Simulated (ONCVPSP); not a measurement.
## thorium ONCV: all-electron and pseudo phase curves

Th, optimised norm-conserving Vanderbilt (ONCV), made with ONCVPSP 4.0.1 (PBE, scalar-relativistic). Core [Xe] 4f14 5d10, reference 6s2 6p6 6d1 (charge +3). Waves: 6s: rc 1.50 bohr, ncon 3, nbas 6, qcut 3.6 1/bohr, 2 projectors, debl 1.7 Ha; 6p: rc 2.45 bohr, ncon 3, nbas 7, qcut 5.9 1/bohr, 2 projectors, debl 0.3 Ha; 6d: rc 3.95 bohr, ncon 4, nbas 9, qcut 4.5 1/bohr, 3 projectors, debl 0.5 Ha; f scattering state at 0.27 Ha: rc 4.30 bohr, ncon 4, nbas 8, qcut 2.5 1/bohr, 2 projectors, debl 3.8 Ha. Local part: polynomial inside 1.35 bohr (lpopt 5, dvloc0 3 Ha). Core correction: Teter function, fcfact 4, rcfact 1.4.

In the s channel the program set the typed energies aside and used -2.506, 0.250 Ha. In the p channel the program set the typed energies aside and used -1.662, 0.250 Ha. In the d channel the program set the typed energies aside and used -0.841, 0.050, 0.550 Ha. In the f channel the program set the typed energies aside and used -0.951, 0.050 Ha.

The phase is arctan(r·R′/R) of the radial function R(r), unwrapped; energies in Ha, scanned from -4 to 5 Ha. A pole is an energy at which the radial function vanishes at the test radius. The pseudo phase is shifted by a multiple of π to meet the all-electron one at the reference energy, and phase errors are pseudo minus all-electron; the curves can meet again beyond the range given. Levels narrower than the energy grid can be missing from the lists of poles.

```
channel  radius (bohr)  reference energy (Ha)  poles, all-electron            poles, pseudo  unbroken range about the reference energy with phases within 0.05 rad  phase error 1 Ha above the reference energy (rad)
      s           1.52                  -2.51                 1.38                     1.38                                                        the whole range                                             -0.002
      p           2.49                  -1.66          -1.19, 3.55        -1.20, 1.63, 3.65                                                              below 1.5                                             -0.000
      d           4.01                  -0.84    -0.75, 0.80, 3.18  -0.75, 0.80, 2.98, 3.85                                                              below 1.8                                             +0.000
      f           4.36                  -0.95     0.10, 1.54, 3.64        -0.20, 0.10, 3.57                                       not even at the reference energy                                             -3.142
```

Note: ghosts flagged at negative energy: s at -37.8 eV, f at -10.6 eV, f at -3.5 eV (the flag in f, f may be a real empty level of the ion); GHOST(+) flagged for p at 42.8 eV. A true bound ghost makes a file unfit for plane-wave use.

Phases in the p channel:

```csv
E (Ha),all-electron,pseudo
-3.98,1.338,1.338
-3.74,1.319,1.319
-3.50,1.296,1.296
-3.26,1.265,1.265
-3.02,1.222,1.221
-2.78,1.154,1.153
-2.54,1.032,1.032
-2.30,0.755,0.755
-2.06,-0.057,-0.058
-1.82,-1.017,-1.017
-1.58,-1.364,-1.364
-1.34,-1.513,-1.513
-1.10,-1.602,-1.602
-0.86,-1.669,-1.669
-0.62,-1.731,-1.731
-0.38,-1.799,-1.799
-0.14,-1.887,-1.887
0.10,-2.021,-2.021
0.34,-2.270,-2.270
0.58,-2.807,-2.809
0.82,-3.609,-3.619
1.06,-4.095,-4.108
1.30,-4.317,-4.338
1.54,-4.436,-4.493
1.78,-4.509,-7.590
2.02,-4.560,-7.681
2.26,-4.597,-7.726
2.50,-4.626,-7.758
2.74,-4.650,-7.784
2.98,-4.671,-7.805
3.22,-4.689,-7.824
3.46,-4.706,-7.841
3.70,-4.723,-7.857
3.94,-4.739,-7.873
4.18,-4.755,-7.889
4.42,-4.772,-7.906
4.66,-4.791,-7.925
4.90,-4.813,-7.946
```

The ONCVPSP run behind this took 11 s of wall time on one thread (processor not recorded).
